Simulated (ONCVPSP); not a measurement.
# tantalum (Ta): excitation energies, all-electron against ONCV

```
Element                 : Ta
Generator               : ONCVPSP 4.0.1
Type                    : optimised norm-conserving Vanderbilt (ONCV)
Functional              : PBE
Relativity              : scalar-relativistic
Frozen core             : [Kr] 4d10
Valence charge          : 27
Reference configuration : 4f14 5s2 5p6 5d3 6s2
Partial waves           : 5s+6s: rc 1.80 bohr, ncon 4, nbas 9, qcut 6.1 1/bohr, 2 projectors; 5p: rc 1.70 bohr, ncon 3, nbas 6, qcut 8.2 1/bohr, 2 projectors, debl 2.7 Ha; 5d: rc 2.95 bohr, ncon 4, nbas 9, qcut 6 1/bohr, 2 projectors, debl 2.7 Ha; 4f: rc 1.05 bohr, ncon 5, nbas 10, qcut 15.2 1/bohr, 2 projectors, debl 1 Ha
Local potential         : polynomial inside 0.95 bohr (lpopt 3, dvloc0 0 Ha)
Core correction         : Teter function, fcfact 5.25, rcfact 1.05
```

Energies are relative to the spin-unpolarised reference configuration 4f14 5s2 5p6 5d3 6s2; without spin polarisation the order of configurations can differ from experiment. Not all tests gave a result: 1 of 4 tests not solved or not reliable.

```json
{"valence configuration": "4f14 5s2 5p6 5d3 6s1", "charge": "+1", "ΔE all-electron (eV)": "8.468", "error AE − PS (meV)": "-3.7"}
{"valence configuration": "4f14 5s2 5p6 5d3 6s0", "charge": "+2", "ΔE all-electron (eV)": "23.440", "error AE − PS (meV)": "-15"}
{"valence configuration": "4f14 5s2 5p6 5d2 6s0", "charge": "+3", "ΔE all-electron (eV)": "47.044", "error AE − PS (meV)": "-9.8"}
```

Levels in the configuration 4f14 5s2 5p6 5d3 6s1:

```
level  all-electron (eV)  pseudo (eV)
   4f            -31.907      -31.980
   5s            -80.206      -80.241
   5p            -46.622      -46.633
   5d            -10.487      -10.490
   6s            -11.620      -11.622
```

Note: no bound ghost flagged; GHOST(+) flagged for s at 40.2 eV, p at 245.9 eV.

The ONCVPSP run behind this took 6.8 s (wall time) on one thread (processor not recorded).
